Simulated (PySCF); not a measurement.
PBE0 beside CCSD(T) along the halogens: bonds to In

PBE0 and CCSD(T) in PySCF with def2-SVP on every atom (core potentials on In, I, At), for the lowest determinant that a PBE0 search found; no spin–orbit coupling.

| molecule | state (unpaired electrons) | PBE0 Re (Å) | PBE0 ωe (cm⁻¹) | PBE0 De (eV) | CCSD(T) Re (Å) | CCSD(T) ωe (cm⁻¹) | CCSD(T) De (eV) |
| --- | --- | --- | --- | --- | --- | --- | --- |
| InF | singlet (closed shell) | 1.996 | 565 | 5.26 | ? | ? | ? |
| InCl | singlet (closed shell) | 2.430 | 328 | 4.51 | 2.423 | 338 | 4.12 |
| InI | singlet (closed shell) | 2.791 | 176 | 3.64 | 2.796 | 179 | 3.34 |
| InAt | singlet (closed shell) | 2.873 | 153 | 3.41 | 2.887 | 155 | 3.15 |

**Question.** Estimate the CCSD(T) values of InF by adding the mean shift from PBE0 to CCSD(T) of the other rows, and compare with the calculation.

**Answer.** The mean shifts are +0.4 pm, +5 cm⁻¹ and -0.32 eV, which give 2.000 Å, 570 cm⁻¹ and 4.94 eV. CCSD(T)/def2-SVP gives Re = 1.996 Å, ωe = 573 cm⁻¹, De = 5.02 eV.

**Question.** What are the mean differences of PBE0 from CCSD(T) over the whole series?

**Answer.** Re -0.3 pm, ωe -6 cm⁻¹, De +0.30 eV.

In a basis of this size CCSD(T) is itself not converged; it tends to give bonds that are too long and too weak.

Correlated steps freeze the inner cores (5 to 9 orbitals); shallow outer-core shells are correlated. Correlated levels converge slowly with the basis: in double zeta they bind strong bonds too weakly, by up to about 1 eV, and carry superposition errors of some tenths. These are scalar-relativistic numbers at best; spin–orbit coupling would shift them, the dissociation energy most. Where the molecule has an RHF reference, its open-shell atoms are computed with UHF.
